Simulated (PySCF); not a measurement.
PySCF was given this input:
```python
from pyscf import gto, scf, mp

mol = gto.Mole()
mol.atom = '''
    C     2.29543035   -0.42188650    0.88091911
    C     1.54687568   -0.12613041   -0.30740884
    C     0.44108727    0.75680225   -0.37829350
    C    -0.90194634   -0.14409589   -0.44833763
    C    -2.03577948    0.78987965   -0.82814170
    C    -1.14412838   -0.80856534    0.89116790
    H     1.89950399    0.04152958    1.78174322
    H     2.45016213   -1.49840188    1.00849411
    H     3.32128993   -0.05749335    0.71705600
    H     1.81589724   -0.67091439   -1.20884089
    H     0.34293602    1.41933969    0.47999586
    H     0.41596813    1.30253246   -1.32235156
    H    -0.76064403   -0.89341325   -1.22977201
    H    -2.95580036    0.20929256   -0.87509104
    H    -2.17059757    1.57422415   -0.08800864
    H    -1.88251881    1.24515936   -1.80259631
    H    -1.21936354   -0.07509573    1.69032791
    H    -2.09266880   -1.34083820    0.84739689
    H    -0.37339901   -1.53194351    1.14221433
'''
mol.basis = '6-31+g*'
mol.charge = 1
mol.verbose = 3
mol.build()

mf = scf.RHF(mol)
mf.kernel()

pt = mp.MP2(mf, frozen=6)
pt.kernel()
print('E(MP2) = %.10f' % pt.e_tot)
```

Problem. Estimate the SCF-reference HOMO energy that PySCF with MP2/6-31+G* returns for this input.

Solution. -17.17 eV

Problem. Estimate the MP2 correlation energy that MP2/6-31+G* returns for this input.

Solution. -0.7642 Eh

Problem. What total energy does MP2/6-31+G* give?

Solution. -235.2554 Eh

Problem. Estimate the SCF-reference Mulliken (on the basis functions themselves) charges in atom order that MP2/6-31+G* returns for this input.

Solution. C1 -1.00, C2 0.63, C3 -0.68, C4 -0.14, C5 -0.71, C6 -0.56, H7 0.28, H8 0.31, H9 0.32, H10 0.31, H11 0.29, H12 0.30, H13 0.24, H14 0.25, H15 0.24, H16 0.23, H17 0.24, H18 0.25, H19 0.20
